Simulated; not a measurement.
Basis sets compared for trans-PtH(phosphinine)2Cl (C₁₀H₁₁ClP₂Pt). Total charge 0; singlet. Geometry PBE-D4/def2-SVP. The program on 6 threads of AMD EPYC on a shared host; times are rough, and most runs start from earlier orbitals.

```
atom   x (Å)   y (Å)   z (Å)
 Pt1   0.016  -0.003  -0.012
  H2   1.332  -0.162  -0.879
  P3   0.551  -1.916   1.071
  C4  -0.363  -2.634   2.354
  C5   0.037  -3.823   2.974
  C6   1.196  -4.540   2.624
  C7   2.078  -4.130   1.608
  C8   1.902  -2.972   0.838
  H9  -1.279  -2.097   2.650
 H10  -0.596  -4.220   3.785
 H11   1.425  -5.466   3.172
 H12   2.962  -4.756   1.402
 H13   2.631  -2.707   0.056
Cl14  -2.011   0.244   1.325
 P15  -0.444   1.902  -1.143
 C16  -1.821   2.919  -0.884
 C17  -2.032   4.084  -1.628
 C18  -1.166   4.537  -2.641
 C19   0.009   3.859  -3.011
 C20   0.444   2.667  -2.417
 H21  -2.518   2.590  -0.096
 H22  -2.932   4.682  -1.406
 H23  -1.421   5.468  -3.171
 H24   0.626   4.289  -3.817
 H25   1.376   2.186  -2.753
```

In the def2 sets Pt takes a core potential; there is no spin–orbit coupling. The restricted singlet is unstable towards broken spin symmetry in Hartree–Fock (as tested in another run); at PBE-D4/def2-SVP, PBE-D4/def2-TZVP, PBE0-D4/def2-SVP, PBE0-D4/def2-TZVP this wasn't settled.

Binding counts from free atoms (Pt triplet, H doublet, P quartet, C triplet, Cl doublet) in the same basis, without a counterpoise term.

```csv
level,functions,energy (Eh),HOMO (eV),LUMO (eV),binding per atom (eV),wall time
PBE-D4/def2-SVP,281,-1648.4750,-5.07,-2.96,4.80,12 s
PBE0-D4/def2-SVP,281,-1648.5444,-6.38,-2.31,4.68,20 s
```

Estimate the rows for PBE-D4/def2-TZVP (with forces), PBE0-D4/def2-TZVP.


```
                         level  functions  energy (Eh)  HOMO (eV)  LUMO (eV)  binding per atom (eV)  wall time
PBE-D4/def2-TZVP (with forces)        527   -1649.3013      -5.28      -3.05                   4.77       36 s
             PBE0-D4/def2-TZVP        527   -1649.3623      -6.58      -2.38                   4.65       68 s
```
